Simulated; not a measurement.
Compare A (`NC/N=C/[SiH3]`) with its isomer B (`C=N[SiH2]NC`).

Gas-phase electronic energies from the program, PBE0-D4/def2-TZVP geometries. CCSD(T)/CBS is the MP2 limit (def2-TZVPP, def2-QZVPP) plus CCSD(T) − MP2 in def2-TZVPP, frozen cores. Functionals use def2-TZVPP. B3LYP here is the variant with VWN-RPA as its local correlation; programs differ in this. One conformer a species, not always the lowest.

Question: Which isomer does CCSD(T)/CBS put lower? Give the gap. (An estimate is asked.)

Answer: Computed: B, by 145.8 kJ/mol.

Question: Give E(B) − E(A) in kJ/mol with MP2/def2-TZVPP, PBE-D4, ωB97M-V, B3LYP-D4, CCSD(T)/def2-TZVPP, B3LYP, B2PLYP. (Estimate.)

Answer: Computed: MP2/def2-TZVPP -151.1, PBE-D4 -132.0, ωB97M-V -147.6, B3LYP-D4 -146.7, CCSD(T)/def2-TZVPP -143.3, B3LYP -143.8, B2PLYP -147.6. None reverses the order clearly.

Largest T1 diagnostic: 0.012.

In def2-TZVPP, CCSD(T) changes the Hartree–Fock value by +13.5 kJ/mol (the triples alone add +2.5 kJ/mol) and MP2 changes it by +5.7 kJ/mol. From PBE to PBE0 (25 % exact exchange), in def2-TZVPP and without D4, E(B) − E(A) moves by −6.9 kJ/mol.

Wall times of runs on species here (13 atoms): PBE-D4/def2-TZVPP single point (2 runs), 2.4 to 2.8 s each; CCSD(T)/def2-TZVPP single point (2 runs), 3.1 to 3.6 min each. They ran on 4 threads of Arm Neoverse V1 or Arm Neoverse V2. The hosts were shared with other jobs. The program was a development build.
